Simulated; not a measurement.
C2H4S, SMILES `C[C]S` (charge 0, multiplicity 3).

Cartesian coordinates (Å):
SMILES: C[C]S
```xyz
7

C     -0.8735    -0.0658     0.0331
C      0.4960    -0.5795    -0.1393
S      1.7030    -0.2866    -1.2803
H     -0.8691     1.0014     0.2942
H     -1.4645    -0.1741    -0.8852
H     -1.3910    -0.6011     0.8316
H      2.3991     0.7057    -0.6631
```
Charge 0, spin multiplicity 3.

**Question.** Give the CASSCF energy and the corrected energy for the program with frozen-core SC-NEVPT2@CASSCF(2e,2o)/cc-pVTZ // B3LYP-D3(BJ)/def2-TZVP.

**Answer.** 
- CASSCF energy = -475.5410 Ha
- corrected energy = -476.0084 Ha
